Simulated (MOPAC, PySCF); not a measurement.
Isomers of H6OSi3. All species are isolated molecules in the gas phase. One relaxed conformer stands for each flexible species; it need not be the lowest. Strings in code marks are SMILES.

Quantity: vertical ionisation energy (energy after one electron is removed minus that of the parent at the parent's geometry), in eV.

Level 1: PBE-D3(BJ)/def2-TZVP // r2SCAN-D4/def2-TZVP (PySCF)
Level 2: PBE/6-31G* // r2SCAN-D4/def2-TZVP (PySCF)
Level 3: minus the HOMO energy of HF/3-21G // r2SCAN-D4/def2-TZVP (PySCF)
Level 4: minus the HOMO energy of PM3 // r2SCAN-D4/def2-TZVP (MOPAC)

```csv
species,level 1,level 2,level 3,level 4
`O/[SiH]=[SiH]/[SiH3]` (H–O–Si–Si torsion 22°),7.86,7.79,7.83,7.59
`[SiH3][Si@@H]1O[SiH2]1`,8.67,8.63,9.35,8.20
`O1[SiH2][SiH2][SiH2]1`,9.11,9.14,9.94,8.85
`O/[SiH]=[SiH]\[SiH3]` (H–O–Si–Si torsion 156°),7.76,7.67,7.64,7.53
`[SiH2]=[SiH]O[SiH3]` (Si–Si–O–Si torsion 24°),7.86,7.80,7.69,7.30
"`O[SiH2][SiH]=[SiH2]` (H–O–Si–Si torsion 169°, O–Si–Si–Si torsion -23°)",7.74,7.70,7.51,7.69
`O[Si](=[SiH2])[SiH3]` (H–O–Si–Si torsion 29°),7.62,7.55,7.55,7.53
```
